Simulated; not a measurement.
The hafnium ion Hf2+, configuration [Xe] 4f14 5d1 5f1 (not the ground configuration).

All-electron calculation, scalar-relativistic Kohn-Sham, revPBE, spin-polarised, spherical densities, finite nucleus; open shells are filled with parallel spins first (spin-orbit coupling, left out, can overturn this in heavy ions); Fermi nuclear charge, rms radius 5.347 fm. Program: a radial shooting solver on a logarithmic mesh with Libxc functionals.

Energy parts (eV):
| part | energy |
|---|---|
| total | -410217.19 |
| kinetic | 449325.37 |
| electron-nucleus | -1010360.60 |
| Hartree | 159180.42 |
| exchange-correlation | -8362.38 |

Orbitals (lengths in bohr, moments of r in powers of bohr; r(max) is where P^2 peaks):
1s up: occ. 1; eigenvalue (eV) -65288.99; r(max) 0.01190
1s down: occ. 1; eigenvalue (eV) -65288.99; r(max) 0.01190
2s up: occ. 1; eigenvalue (eV) -11184.51; r(max) 0.06807
2s down: occ. 1; eigenvalue (eV) -11184.47; r(max) 0.06807
2p up: occ. 3; eigenvalue (eV) -9824.911; r(max) 0.05567
2p down: occ. 3; eigenvalue (eV) -9824.880; r(max) 0.05567
3s up: occ. 1; eigenvalue (eV) -2565.260; r(max) 0.1921
3s down: occ. 1; eigenvalue (eV) -2565.256; r(max) 0.1921
3p up: occ. 3; eigenvalue (eV) -2158.917; r(max) 0.1898
3p down: occ. 3; eigenvalue (eV) -2158.912; r(max) 0.1898
3d up: occ. 5; eigenvalue (eV) -1677.635; r(max) 0.1546
3d down: occ. 5; eigenvalue (eV) -1677.614; r(max) 0.1546
4s up: occ. 1; eigenvalue (eV) -534.2305; r(max) 0.4374
4s down: occ. 1; eigenvalue (eV) -534.2069; r(max) 0.4374
4p up: occ. 3; eigenvalue (eV) -400.9082; r(max) 0.4582
4p down: occ. 3; eigenvalue (eV) -400.8880; r(max) 0.4582
4d up: occ. 5; eigenvalue (eV) -228.4902; r(max) 0.4710
4d down: occ. 5; eigenvalue (eV) -228.4648; r(max) 0.4710
4f up: occ. 7; eigenvalue (eV) -38.6338; r(max) 0.4548
4f down: occ. 7; eigenvalue (eV) -38.5234; r(max) 0.4547
5s up: occ. 1; eigenvalue (eV) -88.9120; r(max) 1.016
5s down: occ. 1; eigenvalue (eV) -88.4480; r(max) 1.014
5p up: occ. 3; eigenvalue (eV) -57.2990; r(max) 1.158
5p down: occ. 3; eigenvalue (eV) -56.6174; r(max) 1.154
5d up: occ. 1; eigenvalue (eV) -22.0812; r(max) 1.577
5d down: occ. 0; eigenvalue (eV) -21.1420; r(max) 1.566
5f up: occ. 1; eigenvalue (eV) -6.5043; r(max) 5.093
6s up: occ. 0; eigenvalue (eV) -21.0594; r(max) 2.554
6s down: occ. 0; eigenvalue (eV) -20.2551; r(max) 2.575
6p up: occ. 0; eigenvalue (eV) -14.8903; r(max) 3.167
6d up: occ. 0; eigenvalue (eV) -8.5978; r(max) 5.042

The highest occupied level is 5f up at -6.504 eV. The configuration is held as typed, so some empty levels lie below it. The spin density at the nucleus is -5.558 e/bohr^3 (1s 0.000, 2s -0.281, 3s 0.079, 4s 0.310, 5s -5.665). The density falls to 0.001 e/bohr^3 at r = 4.15 bohr. Spin moment in Bohr magnetons: 2. Summed over all electrons, <r^2> = 68.17 bohr^2, which gives a Langevin (diamagnetic) susceptibility term of -54 x 10^-6 cm^3/mol. The electron density at the nucleus is 1.283e+06 e/bohr^3 (large components only).

Timing: the calculation behind this needed 0.46 s on one thread of Arm Neoverse N1. The host was shared with other jobs, which can slow a run.
